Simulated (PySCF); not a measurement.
**[Pb(CH3)3]+ at several levels of theory**

Computed with PySCF 2.14.0 (density fitting, no spin-orbit coupling) at the geometry relaxed with PBE:

```xyz
13
[Pb(CH3)3]+ (singlet)
Pb    0.6071    0.0000   -0.0119
C    -0.4976    0.0000    1.9480
H    -1.5837    0.0000    1.7459
H    -0.1813   -0.9073    2.4990
H    -0.1813    0.9073    2.4990
C    -0.5136    0.0000   -1.9616
H    -1.5972    0.0000   -1.7511
H    -0.2010    0.9074   -2.5145
H    -0.2010   -0.9074   -2.5145
C     2.8576    0.0000    0.0015
H     3.2238    0.0000   -1.0404
H     3.1776    0.9073    0.5503
H     3.1776   -0.9073    0.5503
```

```csv
level,basis,state,HOMO (eV),gap (eV),charge on Pb1 (e),dipole about the centre of mass (D),largest force component (eV/Å)
PBE,"Pb def2-SVP with ECP60, C def2-SVP, H def2-SVP",singlet,-11.82,3.73,0.73,0.08,0.01
HF,the same,singlet,-15.15,10.83,0.95,0.07,0.66
M06-L,the same,singlet,-11.94,4.25,0.99,0.09,0.32
BP86,the same,singlet,-11.90,3.71,0.73,0.09,0.05
PBE,"Pb def2-TZVP with ECP60, C def2-TZVP, H def2-TZVP",singlet,-11.77,3.69,0.90,0.07,0.35
PBE,"Pb x2c-SVPall, C x2c-SVPall, H x2c-SVPall",singlet,-11.84,3.71,0.81,0.09,0.15
```

Charges are Mulliken's, which hang on the basis. The relaxation used the grid (50, 194), these runs (75, 302) or, all-electron (x2c bases, spin-free X2C Hamiltonian), (99, 590).

**Question.** What does CAM-B3LYP with Pb def2-SVP with ECP60, C def2-SVP, H def2-SVP give here?

**Answer.** state singlet, HOMO (eV) -14.08, gap (eV) 7.67, charge on Pb1 (e) 0.74, dipole about the centre of mass (D) 0.08, largest force component (eV/Å) 0.31. Time: 9.7 s on 2 threads of AMD EPYC 7R43 64-Core Processor (Zen 3) (shared host), from an already converged density.

In the first row's basis the gap widens with exact exchange: 3.7 to 4.2 eV for BP86, PBE, M06-L (none); 7.7 to 10.8 eV for CAM-B3LYP, Hartree–Fock (rising or full at long range).

A frequency check found unstable modes (3, the lowest at -62 cm⁻¹), so the relaxed geometry is probably a saddle point.
